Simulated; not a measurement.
Problem. The mean radii <r> (bohr) of the occupied orbitals of an atom or ion are listed with their occupations. All-electron calculation, Dirac Kohn-Sham, relativistic LDA (MacDonald-Vosko exchange, VWN5 correlation), spin-unpolarised, spherical densities, finite nucleus; Fermi nuclear charge, rms radius of each element as measured or else 0.836 A^(1/3) + 0.57 fm. Program: a radial shooting solver on a logarithmic mesh with Libxc functionals.

| orbital | occ. | <r> |
|---|---|---|
| 1s1/2 | 2 | 0.01208 |
| 2s1/2 | 2 | 0.04975 |
| 2p1/2 | 2 | 0.03974 |
| 2p3/2 | 4 | 0.05106 |
| 3s1/2 | 2 | 0.1300 |
| 3p1/2 | 2 | 0.1214 |
| 3p3/2 | 4 | 0.1416 |
| 3d3/2 | 4 | 0.1214 |
| 3d5/2 | 6 | 0.1272 |
| 4s1/2 | 2 | 0.2801 |
| 4p1/2 | 2 | 0.2767 |
| 4p3/2 | 4 | 0.3153 |
| 4d3/2 | 4 | 0.3085 |
| 4d5/2 | 6 | 0.3195 |
| 4f5/2 | 6 | 0.3014 |
| 4f7/2 | 8 | 0.3067 |
| 5s1/2 | 2 | 0.5638 |
| 5p1/2 | 2 | 0.5786 |
| 5p3/2 | 4 | 0.6536 |
| 5d3/2 | 4 | 0.7005 |
| 5d5/2 | 5 | 0.7232 |
| 6s1/2 | 2 | 1.093 |
| 6p1/2 | 2 | 1.150 |
| 5f5/2 | 5 | 0.8449 |

Name the element and its charge.

Solution. Z = 100, fermium, charge +14: Fm14+ in [Xe] 4f14 5d(3/2: 4, 5/2: 5) 5f(5/2: 5, 7/2: 0) 6s2 6p(1/2: 2, 3/2: 0). The 1s radius gives Z: for a bare nucleus <r> = (2 gamma + 1)/(2Z) with gamma = sqrt(1 - (Z/c)^2), 0.01184 bohr for Z = 100, and screening makes it slightly larger (0.01208 here). The occupations add up to 86, and the charge is Z minus that.

Timing: the run behind this took 0.24 s of wall time on one thread (processor not recorded).
